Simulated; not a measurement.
PBE against CCSD(T) for NbH. Each level is taken at its own relaxed geometries (where no basis is named, def2-TZVP with def2 ECPs; no orbitals frozen; DFT functionals carry a dispersion term only where D3 is named).

The structure compared is the lowest at CCSD(T) among those that both levels reach and that pass the checks made (modes over 15 cm⁻¹, clear bonding, no singlet with degenerate open orbitals and, where defined, T1 under 0.022 for singlets or 0.03 for open shells and <S²> within 0.1 of the pure value). Its geometry at PBE:

```xyz
2

Nb    -0.0097    -0.0073    -0.8828
H      0.0097     0.0073     0.8828
```
Charge 0, spin multiplicity 5.

```
quantity                              PBE  r2SCAN  r2SCANh  B3LYP (VWN5)   PBE0  CAM-B3LYP    MP2     CCSD(T)
----------------------------------  -----  ------  -------  ------------  -----  ---------  -----  ----------
mean Nb–H bond of the quintet (Å)   1.766   1.766    1.765         1.774  1.764      1.776  1.751  (withheld)
highest mode of the quintet (cm⁻¹)   1708    1724     1729          1706   1728       1719   1809  (withheld)
```

Question: Estimate the withheld CCSD(T) values from the levels shown.

Answer: 
- mean Nb–H bond of the quintet (Å), CCSD(T): 1.773
- highest mode of the quintet (cm⁻¹), CCSD(T): 1736

PBE − CCSD(T): mean Nb–H bond of the quintet (Å) -0.007; highest mode of the quintet (cm⁻¹) -28.

Open shells are unrestricted. CCSD(T) started from a stationary point reached with r2SCANh/def2-TZVP with def2 ECPs; MP2 started from a stationary point reached with r2SCANh/def2-TZVP with def2 ECPs. Multiplicity 1 is left out (one determinant for a degenerate state at CCSD(T)). Multiplicity 3 is left out (<S²> = 3.015 for the reference determinant at CCSD(T)). Multiplicity 7 is left out (a loose contact at CCSD(T)). The multiplicity alone is fixed; the levels may sit in different spatial states. 

CCSD(T) is a level with limits of its own, so these are differences from it and not errors. Differences are taken before rounding.
Like structures have the same bonds, angles within 12° and torsions within 30°; open shells and d-metal species must also agree within 0.045 Å and 12 % in the top mode, and such a diatomic may not be both longer by over 0.015 Å and stiffer by over 3 % at one level, to screen out the grossest mismatches of electronic state.
Spin–orbit coupling is left out, which matters for heavy atoms.
CCSD(T): Frozen orbitals beyond the core potentials: 0.
Bonds are judged by distance (1.2 times the sum of covalent radii, 1.32 for bridging hydrogen, 1.5 where pieces are held stiffly; atoms across a flat four-ring of two O, N, S or halogen bridges, and doubly bridged s-block atoms, are not joined).
